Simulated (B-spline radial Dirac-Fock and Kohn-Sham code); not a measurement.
The computed values come from an atomic code on a B-spline grid: Dirac-Fock (average of configuration) total-energy differences with a finite nucleus, the Breit interaction including its frequency dependence, and self-energy and vacuum-polarisation corrections. Free atoms and ions in their tabulated ground configurations, energies from the vacuum level.

Q: Order these levels by binding energy, lowest first.
A. W⁷⁺ 5s
B. Au⁷⁺ 4f7/2
C. Ce⁷⁺ 4d3/2
D. Sm⁷⁺ 4p3/2
E. Al⁷⁺ 2s
F. Rh³⁺ 3d3/2

A: A (189.5 eV), B (203.1 eV), C (218.0 eV), E (309.0 eV), F (361.2 eV), D (371.2 eV).

Q: Order these levels by binding energy, lowest first.
A. Ta⁺ 3p3/2
B. Er⁷⁺ 3p3/2
C. Pt⁴⁺ 3p1/2
D. Tm⁺ 3s
E. Ta⁷⁺ 3s
F. Pm⁵⁺ 3p1/2

A: F (1555.1 eV), B (1935.2 eV), A (2212.6 eV), D (2319.1 eV), E (2835.7 eV), C (3095.1 eV).

Q: Order these levels by binding energy, lowest first.
A. Hf⁴⁺ 2p3/2
B. Pa⁵⁺ 2p1/2
C. Lu²⁺ 2p1/2
D. Fr⁴⁺ 2s
E. Th⁺ 2p1/2
F. Re³⁺ 2s

A: A (9611.6 eV), C (10376.3 eV), F (12577.4 eV), D (18690.2 eV), E (19709.7 eV), B (20377.6 eV).

Q: Order these levels by binding energy, lowest first.
A. Ta⁶⁺ 3d5/2
B. Rn⁶⁺ 4p3/2
C. Ho⁵⁺ 3d5/2
D. No 4p1/2
E. At⁴⁺ 4p3/2
F. Tl³⁺ 4p1/2

A: F (765.7 eV), E (810.6 eV), B (878.0 eV), C (1434.5 eV), A (1834.3 eV), D (1898.9 eV).

Q: Order these levels by binding energy, lowest first.
A. Cm²⁺ 4p3/2
B. Tm⁵⁺ 3p3/2
C. Fm³⁺ 4d5/2
D. Tb 3p1/2
E. Nd²⁺ 3s
F. Zn³⁺ 2p1/2

A: C (1042.5 eV), F (1099.3 eV), A (1230.9 eV), E (1597.6 eV), D (1769.9 eV), B (1966.2 eV).
